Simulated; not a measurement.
All-electron atom: the rhodium ion Rh3+ in [Ar] 3d10 4s2 4p5.5 4d6.5 (fractional occupations, a model configuration). All-electron calculation, Dirac Kohn-Sham, LDA (Slater exchange, Perdew-Zunger correlation), spin-unpolarised, spherical densities, finite nucleus; open shells are shared between the two j in proportion to 2j + 1; Fermi nuclear charge, rms radius 4.4945 fm. Program: a radial shooting solver on a logarithmic mesh with Libxc functionals.

Normalised radial functions P(r) = r R(r) (large component), r in bohr:

r	4p3/2
0.004021	0.0068
0.004644	0.0089
0.005363	0.0116
0.006194	0.0151
0.007097	0.0194
0.008196	0.0251
0.009465	0.0324
0.01093	0.0416
0.01252	0.0525
0.01446	0.0668
0.0167	0.0843
0.01929	0.1055
0.02228	0.1309
0.02552	0.1588
0.02948	0.1925
0.03404	0.2298
0.03932	0.2695
0.0454	0.3092
0.05202	0.3439
0.06008	0.3730
0.06938	0.3886
0.08013	0.3838
0.09254	0.3514
0.106	0.2902
0.1224	0.1896
0.1414	0.0539
0.1633	-0.1088
0.1886	-0.2819
0.2161	-0.4331
0.2495	-0.5520
0.2882	-0.5990
0.3328	-0.5507
0.3844	-0.3972
0.4404	-0.1640
0.5086	0.1484
0.5873	0.4822
0.6783	0.7825
0.7834	0.9991
0.8975	1.0970
1.036	1.0810
1.197	0.9615
1.382	0.7767
1.584	0.5815
1.829	0.3887
2.112	0.2335
2.44	0.1246
2.818	0.0581
3.228	0.0246
3.728	0.0084
4.305	0.0023
4.972	0.0005
5.742	0.0001
6.579	0.0000
7.598	0.0000
8.775	0.0000

4p3/2: eigenvalue -85.601 eV, 2 radial nodes at r = 0.149, 0.476 bohr, <r> = 1.07 bohr, 90 % of the charge inside 1.58 bohr.

The calculation behind this needed 0.15 s (wall time) on one thread (processor not recorded).
